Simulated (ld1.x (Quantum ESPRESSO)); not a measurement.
Pseudopotential generation for Ra: ultrasoft, PBEsol, fully relativistic.

The input file (ld1.x (Quantum ESPRESSO) 7.5):

```
&input
   title='Ra', zed=88., rel=2, dft='PBESOL', iswitch=3,
   config='[Rn] 6d0 7s1.5 7p0.5', rel_dist='average',
   nld=5, rlderiv=3.55, eminld=-5.0, emaxld=5.0, deld=0.02
 /
 &inputp
   pseudotype=3, tm=.true., lloc=-1, rcloc=2.15,
   nlcc=.false.,
   file_pseudopw='Ra.UPF', file_wfcaegen='ae.wfc', file_wfcncgen='nc.wfc', file_beta='beta', file_chi='chi', file_wfcusgen='us.wfc'
 /
6
6S  1  0   2.00   0.00  2.10  2.65  0.0
7S  2  0   1.50   0.00  2.10  2.65  0.0
6P  2  1   6.00   0.00  2.70  3.25  0.0
7P  3  1   0.50   0.00  2.70  3.25  0.0
6D  3  2   0.00   0.00  2.45  3.05  0.0
6D  3  2   0.00   0.25  2.45  3.05  0.0
 &test
   configts(1)='6s2 6p6 6d0 7s1.5 7p0.5'
 /
```

Command:

```bash
ld1.x < Ra.in > Ra.out
```

Resulting log (shortened: banner, matrices, multipoles, cross overlaps and the repeated all-electron block are left out):

```
Program LD1 v.7.5
 classical turning point too close to mesh           7           1           1
 classical turning point too close to mesh           7           1          -2
     --------------------------- All-electron run ----------------------------

     Ra
     dirac relativistic calculation

     atomic number is 88.00
     dft =PBESOL   lsd =0 sic =0 latt =0  beta=0.20 tr2=1.0E-14
     Exchange-correlation= PBESOL
                           (   1   4  10   8   0   0   0)
     mesh =1287 r(mesh) =  99.25211 a.u. xmin = -7.00 dx = 0.01250
     1 Ry =  13.60569312 eV, c = 137.03599908

     n l j   nl                  e(Ry)          e(Ha)          e(eV)
     Spin orbit split results
     1 0 0.5 1S 1( 2.00)     -7643.1094     -3821.5547   -103989.8011
     2 0 0.5 2S 1( 2.00)     -1403.1874      -701.5937    -19091.3366
     2 1 0.5 2P 1( 2.00)     -1350.8723      -675.4362    -18379.5545
     2 1 1.5 2P 1( 4.00)     -1124.8589      -562.4294    -15304.4848
     3 0 0.5 3S 1( 2.00)      -348.0025      -174.0013     -4734.8153
     3 1 0.5 3P 1( 2.00)      -324.3125      -162.1562     -4412.4962
     3 1 1.5 3P 1( 4.00)      -272.8668      -136.4334     -3712.5422
     4 0 0.5 4S 1( 2.00)       -85.3632       -42.6816     -1161.4261
     4 1 0.5 4P 1( 2.00)       -74.8569       -37.4285     -1018.4804
     4 1 1.5 4P 1( 4.00)       -61.7529       -30.8764      -840.1904
     3 2 1.5 3D 1( 4.00)      -234.8257      -117.4129     -3194.9668
     3 2 2.5 3D 1( 6.00)      -224.1601      -112.0801     -3049.8535
     5 0 0.5 5S 1( 2.00)       -17.7864        -8.8932      -241.9967
     5 1 0.5 5P 1( 2.00)       -13.8809        -6.9405      -188.8595
     5 1 1.5 5P 1( 4.00)       -10.9996        -5.4998      -149.6568
     4 2 1.5 4D 1( 4.00)       -44.8668       -22.4334      -610.4433
     4 2 2.5 4D 1( 6.00)       -42.4338       -21.2169      -577.3411
     6 0 0.5 6S 1( 2.00)        -2.6088        -1.3044       -35.4947
     5 2 1.5 5D 1( 4.00)        -5.3487        -2.6744       -72.7728
     5 2 2.5 5D 1( 6.00)        -4.9403        -2.4701       -67.2157
     4 3 2.5 4F 1( 6.00)       -20.3229       -10.1614      -276.5070
     4 3 3.5 4F 1( 8.00)       -19.7180        -9.8590      -268.2765
     6 1 0.5 6P 1( 2.00)        -1.5765        -0.7883       -21.4499
     6 1 1.5 6P 1( 4.00)        -1.1595        -0.5798       -15.7764
     6 2 1.5 6D 1( 0.00)        -0.1419        -0.0710        -1.9307
     6 2 2.5 6D 1( 0.00)        -0.1231        -0.0616        -1.6752
     7 0 0.5 7S 1( 1.50)        -0.2709        -0.1354        -3.6851
     7 1 0.5 7P 1( 0.17)        -0.1193        -0.0597        -1.6235
     7 1 1.5 7P 1( 0.33)        -0.0896        -0.0448        -1.2186
     Averaged results
     1 0     1S 1( 2.00)     -7643.1094     -3821.5547   -103989.8011
     2 0     2S 1( 2.00)     -1403.1874      -701.5937    -19091.3366
     2 1     2P 1( 6.00)     -1200.1967      -600.0984    -16329.5081
     3 0     3S 1( 2.00)      -348.0025      -174.0013     -4734.8153
     3 1     3P 1( 6.00)      -290.0154      -145.0077     -3945.8602
     4 0     4S 1( 2.00)       -85.3632       -42.6816     -1161.4261
     4 1     4P 1( 6.00)       -66.1209       -33.0604      -899.6204
     3 2     3D 1(10.00)      -228.4264      -114.2132     -3107.8988
     5 0     5S 1( 2.00)       -17.7864        -8.8932      -241.9967
     5 1     5P 1( 6.00)       -11.9600        -5.9800      -162.7244
     4 2     4D 1(10.00)       -43.4070       -21.7035      -590.5820
     6 0     6S 1( 2.00)        -2.6088        -1.3044       -35.4947
     5 2     5D 1(10.00)        -5.1036        -2.5518       -69.4385
     4 3     4F 1(14.00)       -19.9772        -9.9886      -271.8039
     6 1     6P 1( 6.00)        -1.2985        -0.6493       -17.6676
     6 2     6D 1( 0.00)        -0.1306        -0.0653        -1.7774
     7 0     7S 1( 1.50)        -0.2709        -0.1354        -3.6851
     7 1     7P 1( 0.50)        -0.0995        -0.0497        -1.3536

     final scf error:  4.8E-15 reached in  33 iterations

     Etot =  -50087.758603 Ry,  -25043.879301 Ha, -681478.672770 eV

     Ekin =   60080.031580 Ry,   30040.015790 Ha,  817430.472501 eV
     Encl = -128194.246525 Ry,  -64097.123262 Ha,-1744171.578350 eV
     Eh   =   18897.001981 Ry,    9448.500990 Ha,  257106.809897 eV
     Exc  =    -870.545639 Ry,    -435.272820 Ha,  -11844.376817 eV

     normalization and overlap integrals

     s(1S/1S) =  1.000000  <r> =   0.0146  <r2> =    0.0003  r(max) =   0.0087
     s(2S/2S) =  1.000000  <r> =   0.0604  <r2> =    0.0044  r(max) =   0.0516
     s(2P/2P) =  1.000000  <r> =   0.0492  <r2> =    0.0031  r(max) =   0.0382
     s(2P/2P) =  1.000000  <r> =   0.0589  <r2> =    0.0042  r(max) =   0.0461
     s(3S/3S) =  1.000000  <r> =   0.1572  <r2> =    0.0284  r(max) =   0.1455
     s(3P/3P) =  1.000000  <r> =   0.1480  <r2> =    0.0257  r(max) =   0.1350
     s(3P/3P) =  1.000000  <r> =   0.1656  <r2> =    0.0319  r(max) =   0.1530
     s(4S/4S) =  1.000000  <r> =   0.3437  <r2> =    0.1335  r(max) =   0.3280
     s(4P/4P) =  1.000000  <r> =   0.3430  <r2> =    0.1340  r(max) =   0.3239
     s(4P/4P) =  1.000000  <r> =   0.3787  <r2> =    0.1630  r(max) =   0.3580
     s(3D/3D) =  1.000000  <r> =   0.1432  <r2> =    0.0241  r(max) =   0.1177
     s(3D/3D) =  1.000000  <r> =   0.1484  <r2> =    0.0257  r(max) =   0.1222
     s(5S/5S) =  1.000000  <r> =   0.7321  <r2> =    0.5995  r(max) =   0.6857
     s(5P/5P) =  1.000000  <r> =   0.7680  <r2> =    0.6628  r(max) =   0.7119
     s(5P/5P) =  1.000000  <r> =   0.8496  <r2> =    0.8109  r(max) =   0.7868
     s(4D/4D) =  1.000000  <r> =   0.3780  <r2> =    0.1648  r(max) =   0.3448
     s(4D/4D) =  1.000000  <r> =   0.3890  <r2> =    0.1743  r(max) =   0.3535
     s(6S/6S) =  1.000000  <r> =   1.6762  <r2> =    3.1435  r(max) =   1.5260
     s(5D/5D) =  1.000000  <r> =   0.9794  <r2> =    1.0932  r(max) =   0.8695
     s(5D/5D) =  1.000000  <r> =   1.0106  <r2> =    1.1643  r(max) =   0.8915
     s(4F/4F) =  1.000000  <r> =   0.3851  <r2> =    0.1749  r(max) =   0.3043
     s(4F/4F) =  1.000000  <r> =   0.3907  <r2> =    0.1800  r(max) =   0.3120
     s(6P/6P) =  1.000000  <r> =   1.9126  <r2> =    4.1243  r(max) =   1.6865
     s(6P/6P) =  1.000000  <r> =   2.1702  <r2> =    5.3222  r(max) =   1.8873
     s(6D/6D) =  1.000000  <r> =   3.9946  <r2> =   19.2390  r(max) =   2.8868
     s(6D/6D) =  1.000000  <r> =   4.2469  <r2> =   21.7720  r(max) =   3.0349
     s(7S/7S) =  1.000000  <r> =   4.6791  <r2> =   24.7040  r(max) =   4.0457
     s(7P/7P) =  1.000000  <r> =   6.1246  <r2> =   42.6461  r(max) =   5.1948
     s(7P/7P) =  1.000000  <r> =   6.9228  <r2> =   54.5182  r(max) =   5.8865

     ------------------------ End of All-electron run ------------------------

     --------------------- Generating US pseudopotential ---------------------

      Generating local potential from pseudized AE potential:
      Matching radius rcloc =   2.1500

      Local pseudo, rcloc= 2.166 Estimated cut-off energy=     5.31 Ry

     Fully relativistic calculation: |psi|^2

     Wfc 6S LC norm =  0.99978231 SC norm =  0.00021765 missing  0.00000004

     Wfc 7S LC norm =  0.99997336 SC norm =  0.00002517 missing  0.00000147

     Wfc 6P LC norm =  0.99983404 SC norm =  0.00016589 missing  0.00000007

     Wfc 6P LC norm =  0.99987092 SC norm =  0.00012857 missing  0.00000051

     Wfc 7P LC norm =  0.99998553 SC norm =  0.00001401 missing  0.00000047

     Wfc 7P LC norm =  0.99998847 SC norm =  0.00000992 missing  0.00000161

     Wfc 6D LC norm =  0.99996210 SC norm =  0.00003774 missing  0.00000016

     Wfc 6D LC norm =  0.99996678 SC norm =  0.00002945 missing  0.00000377

      Wfc   6S  rcut= 2.112  Using Troullier-Martins method
      Wfc-us  6S rcutus= 2.645  Estimated cut-off energy=     7.92 Ry

      Wfc   7S  rcut= 2.112  Using Troullier-Martins method
      Wfc-us  7S rcutus= 2.645  Estimated cut-off energy=    15.85 Ry

      Wfc   6P  rcut= 2.712  Using Troullier-Martins method
      Wfc-us  6P rcutus= 3.231  Estimated cut-off energy=     8.35 Ry

      Wfc   6P  rcut= 2.712  Using Troullier-Martins method
      Wfc-us  6P rcutus= 3.231  Estimated cut-off energy=     8.13 Ry

      Wfc   7P  rcut= 2.712  Using Troullier-Martins method
      Wfc-us  7P rcutus= 3.231  Estimated cut-off energy=    15.55 Ry

      Wfc   7P  rcut= 2.712  Using Troullier-Martins method
      Wfc-us  7P rcutus= 3.231  Estimated cut-off energy=    14.75 Ry

      Wfc   6D  rcut= 2.454  Using Troullier-Martins method
      Wfc-us  6D rcutus= 3.073  Estimated cut-off energy=    11.81 Ry

      Wfc   6D  rcut= 2.454  Using Troullier-Martins method
      Wfc-us  6D rcutus= 3.073  Estimated cut-off energy=    11.74 Ry

      Wfc   6D  rcut= 2.454  Using Troullier-Martins method
      Wfc-us  6D rcutus= 3.073  Estimated cut-off energy=    12.72 Ry

      Wfc   6D  rcut= 2.454  Using Troullier-Martins method
      Wfc-us  6D rcutus= 3.073  Estimated cut-off energy=    12.52 Ry

     ------------------- End of pseudopotential generation -------------------

 classical turning point too close to mesh           7           1           1
 classical turning point too close to mesh           7           1          -2
     Computing logarithmic derivative in   3.54817
     Message from routine run_pseudo:
     Warning: convergence not achieved
     Computing logarithmic derivative in   3.54817
     Computing the partial wave expansion
     R is outside the sphere for l=    0 j= 0.50
     R is outside the sphere for l=    0 j= 0.50
     R is outside the sphere for l=    1 j= 0.50
     R is outside the sphere for l=    1 j= 0.50
     R is outside the sphere for l=    1 j= 1.50
     R is outside the sphere for l=    1 j= 1.50
     R is outside the sphere for l=    2 j= 1.50
     R is outside the sphere for l=    2 j= 1.50
     R is outside the sphere for l=    2 j= 2.50
     R is outside the sphere for l=    2 j= 2.50

     ---------------------- Testing the pseudopotential ----------------------

     Ra
     dirac relativistic calculation

     atomic number is 88.00   valence charge is 10.00
     dft =PBESOL   lsd =0 sic =0 latt =0  beta=0.20 tr2=1.0E-14
     mesh =1287 r(mesh) =  99.25211 xmin = -7.00 dx = 0.01250

     n l  j  nl             e AE (Ry)       e PS (Ry)    De AE-PS (Ry)
     1 0 0.5 6S   1( 2.00)       -2.60881       -2.67503        0.06622  !
     2 1 0.5 6P   1( 2.00)       -1.57654       -1.63803        0.06149  !
     2 1 1.5 6P   1( 4.00)       -1.15954       -1.21467        0.05512  !
     3 2 1.5 6D   1( 0.00)       -0.14190       -0.17517        0.03327  !
     3 2 2.5 6D   1( 0.00)       -0.12312       -0.15469        0.03157  !
     2 0 0.5 7S   1( 1.50)       -0.27085       -0.25272       -0.01814  !
     3 1 0.5 7P   1( 0.17)       -0.11933       -0.11208       -0.00724  !
     3 1 1.5 7P   1( 0.33)       -0.08957       -0.08475       -0.00482

     eps = 1.4E-12  iter =201

     Etot =  -50087.758603 Ry,  -25043.879301 Ha, -681478.672770 eV
     Etotps =   -48.411272 Ry,     -24.205636 Ha,    -658.668910 eV

     Ekin =      12.114393 Ry,       6.057197 Ha,     164.824718 eV
     Encl =     -97.101624 Ry,     -48.550812 Ha,   -1321.134891 eV
     Ehrt =      36.462694 Ry,      18.231347 Ha,     496.100231 eV
     Ecxc =      -6.486798 Ry,      -3.243399 Ha,     -88.257386 eV
     Epseu=       6.600062 Ry,       3.300031 Ha,      89.798419 eV

     ---------------------- End of pseudopotential test ----------------------
```

A Bessel basis up to 400 Ry misses an occupied level by 0.63 Ry, so cutoffs and ghosts were not judged. Its overlap operator is not positive definite in a basis up to 400 Ry (lowest eigenvalue p1/2 -0.20, p3/2 -0.06), so the file is unfit for use: the generalised eigenproblem breaks down once the basis is large enough, and its test numbers describe a broken file. The potential misses its own reference levels by up to 0.9 eV.

Generation and configuration tests took about 3.4 s on one core of a shared server CPU.

Transferability test of the new file with ld1.x, input:

```
&input
   title='Ra', zed=88., rel=2, dft='PBESOL', iswitch=2,
   config='[Rn] 6d0 7s1.5 7p0.5', rel_dist='average'
 /
 &test
   file_pseudo='Ra.UPF', nconf=8,
   configts(1)='6s2 6p6 6d0 7s1.5 7p0.5',
   configts(2)='6s2 6p6 6d0 7s2 7p0',
   configts(3)='6s2 6p6 6d0 7s1 7p0',
   configts(4)='6s2 6p6 6d0 7s0 7p0',
   configts(5)='6s2 6p6 6d0 7s1 7p1',
   configts(6)='6s2 6p6 6d1 7s1 7p0',
   configts(7)='6s2 6p6 6d0.5 7s1.5 7p0',
   configts(8)='6s1 6p6 6d0 7s2 7p0'
 /
```

```bash
ld1.x < Ra.test.in > Ra.test.out
```

Pseudopotential blocks of its output, shortened (energy terms left out; the distinct warnings before each block abridged to one line each):

```
     Warning: convergence not achieved
     ---------------------- Testing the pseudopotential ----------------------

     n l  j  nl             e AE (Ry)       e PS (Ry)    De AE-PS (Ry)
     1 0 0.5 6S   1( 2.00)       -2.60881       -2.67503        0.06622  !
     2 1 0.5 6P   1( 2.00)       -1.57654       -1.63803        0.06149  !
     2 1 1.5 6P   1( 4.00)       -1.15954       -1.21467        0.05512  !
     3 2 1.5 6D   1( 0.00)       -0.14190       -0.17517        0.03327  !
     3 2 2.5 6D   1( 0.00)       -0.12312       -0.15469        0.03157  !
     2 0 0.5 7S   1( 1.50)       -0.27085       -0.25272       -0.01814  !
     3 1 0.5 7P   1( 0.17)       -0.11933       -0.11208       -0.00724  !
     3 1 1.5 7P   1( 0.33)       -0.08957       -0.08475       -0.00482

     eps = 8.9E-12  iter =201

     Etot =  -50087.758603 Ry,  -25043.879301 Ha, -681478.672769 eV
     Etotps =   -48.411272 Ry,     -24.205636 Ha,    -658.668910 eV

     ---------------------- End of pseudopotential test ----------------------
```

The test run then stopped with an error in chargeps: “negative rho”.
